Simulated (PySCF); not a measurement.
Isomers C$_{6}$H$_{13}$PSi:

A. SMILES C=C(C)P1CC([SiH3])C1
B. SMILES CC1=C(C)CP([SiH3])C1
C. `CC(C)C#C[Si@H](C)P`

Spectrum 1. 1H NMR (300 MHz, computed): δ 3.66 (m, 3H), 2.54 (m, 4H), 1.86 (s, 6H). 13C{1H} NMR (computed): δ 139.7 (C), 38.4 (CH2), 19.2 (CH3).

Spectrum 2. 1H NMR (300 MHz, computed): δ 6.14 (m, 1H), 5.68 (m, 1H), 3.73 (d, 3H), 3.40 (m, 1H), 2.18 (m, 3H), 2.16 (m, 2H), 1.74 (m, 2H). 13C{1H} NMR (computed): δ 159.1 (C), 125.5 (CH2), 29.3 (CH2), 25.4 (CH), 24.2 (CH3).

Spectrum 3. 1H NMR (300 MHz, computed): δ 4.76 (m, 1H), 2.61 (m, 1H), 1.25 (m, 2H), 1.23 (d, 3H), 1.21 (d, 3H), 0.34 (m, 3H). 13C{1H} NMR (computed): δ 125.4 (C), 87.4 (C), 25.0 (CH3), 25.0 (CH3), 24.6 (CH), -1.0 (CH3).

PySCF calculation with geometry from GFN2-xTB and shieldings: GIAO PBE0/pcSseg-1; no solvent, one computed conformer, no relativistic terms, one averaged value for each set of equivalent atoms.

Scale: 1H, 13C against TMS (reference shieldings calculated alike). Splittings of carbon signals by F and P are missing where no couplings were computed. Where no couplings were computed, multiplicities follow the n + 1 count of equivalent neighbours, and m marks all less simple cases (inequivalent or close neighbours, rings, F or P nearby). Shifts are as computed. Against solution values, carbons near 30 ppm lie about +3 ppm off and those near 130 ppm about +5 ppm. Of 1211 compounds with measured shifts, 218 miss one by over three times the rms of a fit or turn the order of signals round; such compounds aren't used in these exercises.

Question: Which spectrum belongs to which compound?

Answer: 1–B, 2–A, 3–C.

- Spectrum 1 (B): 3 13C signals; δC 139.7 is a fully substituted alkene carbon; δC 19.2 is an allylic methyl carbon.
- Spectrum 2 (A): 5 13C signals; δC 159.1 is a fully substituted alkene carbon; δC 125.5 is a terminal =CH2 carbon.
- Spectrum 3 (C): 6 13C signals; δC 87.4 is an alkyne carbon; δC 25.0 is a methyl carbon.

Run times: 3 timed runs behind this (PBE0/pcSseg-1 NMR shielding; inputs of 21 atoms) took 23 s to 2.9 min of wall time each, on one thread of Arm Neoverse V1 or Intel Xeon at 2.5 GHz (where recorded). Some hosts were shared with other jobs.
